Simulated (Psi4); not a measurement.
CH2O2, charge -1, doublet, at a GFN2-xTB geometry (a state made from the parent by changing its charge; the spin is typed, not shown lowest) (a gas-phase anion, which may not be bound at this level); Psi4 with PBE0/6-311G**.

A correct input:

Here is a job for Psi4.
```
memory 2 GB

molecule mol {
-1 2
O     0.881652   -0.798003   -0.045411
C    -0.449991   -0.195814    0.203391
O    -0.574421    1.063372   -0.055258
H     1.433281   -0.024883   -0.206212
H    -1.191180   -0.923176   -0.208778
}

set {
  basis 6-311g**
  reference uks
}

energy('pbe0')
print_variables()
```

It converges to -189.54196 Eh.

Edit:
```diff
-memory 2 GB
+memory 2 MB
```

Q: What does the program do after this edit?

A: The memory is far too small. The program stops before any SCF cycle: `psi4.driver.p4util.exceptions.ValidationError: set_memory(): Requested 1.91 MiB (2.0 MB); minimum 250 MiB (263 MB). Please, sir, I want some more.`.

Edit:
```diff
   basis 6-311g**
-  reference uks
 }
```

Q: What does the program do after this edit?

A: The reference was left at its restricted default for an open shell. The program stops before any SCF cycle: `Fatal Error: RHF: RHF reference is only for singlets.`.

Edit:
```diff
   reference uks
+  frozen_core df
 }
```

Q: What does the program do after this edit?

A: An option was typed that Psi4 doesn't have. The program stops before any SCF cycle: `Fatal Error: FROZEN_CORE is not a valid option.`.

Edit:
```diff
   reference uks
+  maxiter 4
 }
```

Q: Predict the outcome of the edited job.

A: maxiter is too small. The run doesn't converge: `Could not converge SCF iterations in 4 iterations.`.
